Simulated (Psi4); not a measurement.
C$_{4}$H$_{11}$MgN, singlet, geometry from GFN2-xTB (such geometries of metal compounds can be far from the true shape), atoms displaced at random by about 0.03 Å a coordinate; B3LYP/STO-3G, gradient (Psi4).

Here is a job for Psi4.
```
memory 2 GB

molecule {
0 1
  Mg   -1.26946457   -0.31979533    0.24494773
  C    -1.09988493   -0.79779808   -1.80201441
  C     0.18491359   -0.23989907   -2.33246342
  H    -1.88924702   -0.44725104   -2.38624109
  H    -1.04597219   -1.92960076   -1.88564675
  H     1.03384851   -0.57464277   -1.76432099
  H     0.17652399    0.84601114   -2.28292285
  H     0.36452892   -0.45140832   -3.40932739
  N     0.22266539    0.34390743    1.33989749
  C     0.71514982    1.66249479    1.02607477
  C     1.34683618   -0.54678926    1.55515620
  H     1.33659030    2.08915936    1.91875463
  H     1.45925020    1.67100202    0.12688663
  H    -0.13700095    2.35869945    0.82172333
  H     1.98994855   -0.69096130    0.74303180
  H     1.93001607   -0.24673353    2.43096616
  H     0.88642564   -1.51849559    1.80003026
symmetry c1
no_reorient
no_com
}

set basis sto-3g

gradient('b3lyp')
print_variables()
```

Output, abridged:

```
gradient() will perform analytic gradient computation.

   => Loading Basis Set <=

    Name: STO-3G
    Role: ORBITAL
    Keyword: BASIS

         ---------------------------------------------------------
                                   SCF
               by Justin Turney, Rob Parrish, Andy Simmonett
                          and Daniel G. A. Smith
                              RKS Reference
         ---------------------------------------------------------

  ==> Geometry <==

    Molecular point group: c1
    Full point group: C1

    Geometry (in Angstrom), charge = 0, multiplicity = 1:

       Center              X                  Y                   Z               Mass
    ------------   -----------------  -----------------  -----------------  -----------------
         MG          -1.269464570000    -0.319795330000     0.244947730000    23.985041697000
         C           -1.099884930000    -0.797798080000    -1.802014410000    12.000000000000
         C            0.184913590000    -0.239899070000    -2.332463420000    12.000000000000
         H           -1.889247020000    -0.447251040000    -2.386241090000     1.007825032230
         H           -1.045972190000    -1.929600760000    -1.885646750000     1.007825032230
         H            1.033848510000    -0.574642770000    -1.764320990000     1.007825032230
         H            0.176523990000     0.846011140000    -2.282922850000     1.007825032230
         H            0.364528920000    -0.451408320000    -3.409327390000     1.007825032230
         N            0.222665390000     0.343907430000     1.339897490000    14.003074004430
         C            0.715149820000     1.662494790000     1.026074770000    12.000000000000
         C            1.346836180000    -0.546789260000     1.555156200000    12.000000000000
         H            1.336590300000     2.089159360000     1.918754630000     1.007825032230
         H            1.459250200000     1.671002020000     0.126886630000     1.007825032230
         H           -0.137000950000     2.358699450000     0.821723330000     1.007825032230
         H            1.989948550000    -0.690961300000     0.743031800000     1.007825032230
         H            1.930016070000    -0.246733530000     2.430966160000     1.007825032230
         H            0.886425640000    -1.518495590000     1.800030260000     1.007825032230

  Running in c1 symmetry.

  Rotational constants: A =      0.13242  B =      0.05431  C =      0.05018 [cm^-1]
[...]
  @DF-RKS Final Energy:  -408.74327866749127
    Total Energy =                       -408.7432786674912677
[...]

   => Exchange Functionals <=

    0.0800   Slater exchange
    0.7200         Becke 88

   => Exact (HF) Exchange <=

    0.2000               HF

   => Correlation Functionals <=

    0.1900   Vosko, Wilk & Nusair (VWN5_RPA)
    0.8100   Lee, Yang & Parr

   => LibXC Density Thresholds  <==

    XC_HYB_GGA_XC_B3LYP:  1.00E-15

   => Molecular Quadrature <=

    Radial Scheme          =       TREUTLER
    Pruning Scheme         =           NONE
    Nuclear Scheme         =       TREUTLER

    Blocking Scheme        =         OCTREE
    BS radius alpha        =              1
    Pruning alpha          =              1
    Radial Points          =             75
    Spherical Points       =            302
    Total Points           =         356683
    Total Blocks           =           2668
    Max Points             =            256
    Max Functions          =             42
    Weights Tolerance      =       1.00E-15

  -Total Gradient:
     Atom            X                  Y                   Z
    ------   -----------------  -----------------  -----------------
       1       -0.049168646527    -0.007542735354     0.023992084380
       2        0.000200275264     0.050753616864    -0.073546712993
       3       -0.011318313304    -0.019268647241     0.027197262412
       4        0.041556891444    -0.011824527950     0.029527683325
       5        0.007197664335    -0.022767528455     0.001688483280
       6       -0.019562928541     0.007750546357    -0.007760643192
       7       -0.002404213396    -0.014005145093    -0.003259428784
       8       -0.000671225341     0.006142303497    -0.005729871017
       9        0.065202596787     0.012069063035     0.011793569052
      10       -0.040368272171    -0.033089546129    -0.000024790408
      11        0.043785972376     0.020938398206    -0.046850347679
      12        0.018248831690     0.005687474122     0.025954130801
      13        0.021141591302    -0.007487428824    -0.019184102872
      14       -0.010652249095     0.001143108207     0.000402875603
      15       -0.040059719680     0.005743704774     0.045427959424
      16       -0.013068979739    -0.003271124393    -0.007885432355
      17       -0.009908749091     0.009050933189    -0.001756843058

  Variable Map:
  ----------------------------------------------------------------------------
[...]
  Array Variable Map:
  ----------------------------------------------------------------------------
[...]
[...]
```
